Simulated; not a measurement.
`F/C=[CH]\[GeH2][F]` → `F/C=C/F` + `[GeH2]`  (germylene formation by 1,1-elimination)

Isolated molecules relaxed with PBE0-D4/def2-TZVP; ΔE leaves out vibrations. CCSD(T)/CBS is the MP2 limit (def2-TZVPP, def2-QZVPP) plus CCSD(T) − MP2 in def2-TZVPP, frozen cores. Double bonds are as drawn, so ΔE can hold a change between cis and trans. DFT in def2-TZVPP. B3LYP here is the variant with VWN-RPA as its local correlation; programs differ in this. For Ge outer-core shells are correlated without core-valence functions, which leaves a few kJ/mol of doubt a bond. Scalar relativity is left out up to krypton. Each species was taken in one conformer, which may not be the lowest.

```json
{"level": "r2SCAN-D4", "ΔE (kJ/mol)": "332.7"}
{"level": "PBE", "ΔE (kJ/mol)": "299.0"}
{"level": "r2SCAN", "ΔE (kJ/mol)": "330.9"}
{"level": "B3LYP", "ΔE (kJ/mol)": "289.6"}
```

Task: What does CCSD(T)/CBS give? (Estimate.)

Result: Computed: +327.2 kJ/mol. The listed levels differ from it by 5.5, -28.2, 3.7, -37.6 kJ/mol.

Largest T1 diagnostic among the species: 0.012.

From PBE to PBE0 (25 % exact exchange), in def2-TZVPP and without D4, ΔE moves by +14.0 kJ/mol. In def2-TZVPP, CCSD(T) changes the Hartree–Fock value by +29.0 kJ/mol (the triples alone add +4.8 kJ/mol) and MP2 changes it by +56.8 kJ/mol. The D4 term adds +11.9 kJ/mol with B3LYP and +6.4 kJ/mol with PBE0; it sums over pairs of atoms, weighted by their polarisabilities, and B3LYP, whose exchange is more repulsive, gets the larger term.

CCSD(T)/CBS has its own doubt, a few kJ/mol and more with outer-core shells, so smaller differences from it don't rank the levels.

Wall-clock times of runs on species here (3 to 9 atoms): PBE0-D4/def2-TZVPP single point (3 runs), 0.55 to 3.3 s each on 2 to 4 threads; PBE0-D4/def2-TZVP relaxation (3 runs), 2.7 s to 3.6 min each on 2 to 4 threads; CCSD(T)/def2-TZVPP single point (3 runs), 1.2 s to 3 min each on 2 to 4 threads; MP2/def2-QZVPP single point (2 runs), 4.3 to 25 s each on 4 threads. They ran on Arm Neoverse V1 or Intel Xeon Platinum 8488C (where recorded). Some hosts were shared, and the program was a development build.
